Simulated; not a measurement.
Values are calculated unless marked as measured or tabulated.
All-electron atom: Cu19+ in [Ne] (the NIST ground configuration).

Level of theory: non-relativistic Kohn-Sham, LB94 model potential, spin-unpolarised, spherical densities, point nucleus (a radial shooting solver on a logarithmic mesh with Libxc functionals).

Energy parts (Ry):
kinetic: 2888.11213
electron-nucleus: -6219.82424
Hartree: 535.99020
(The LB94 potential has no energy functional, so no total or exchange-correlation energy is given.)

Orbitals (lengths in bohr, moments of r in powers of bohr; <r^-3> diverges for s and p1/2; r(max) is where P^2 peaks):
| orbital | occ. | eigenvalue (Ry) | r(max) | <r> | <r^4> | <r^-3> |
|---|---|---|---|---|---|---|
| 1s | 2 | -705.1518 | 0.03488 | 0.05276 | 0.00003527 | - |
| 2s | 2 | -131.8130 | 0.1985 | 0.2348 | 0.007096 | - |
| 2p | 6 | -122.9342 | 0.1576 | 0.2035 | 0.004993 | 703.7 |
| 3s | 0 | -52.51988 | 0.5434 | 0.5737 | 0.2032 | - |
| 3p | 0 | -49.82987 | 0.5224 | 0.5554 | 0.1902 | 170.7 |
| 3d | 0 | -46.11011 | 0.4242 | 0.4978 | 0.1327 | 24.78 |

The highest occupied level is 2p at -1672.6 eV. The electron density at the nucleus is 1.649e+04 e/bohr^3.

Run time: the run behind this took 0.61 s of wall time on one thread (processor not recorded).
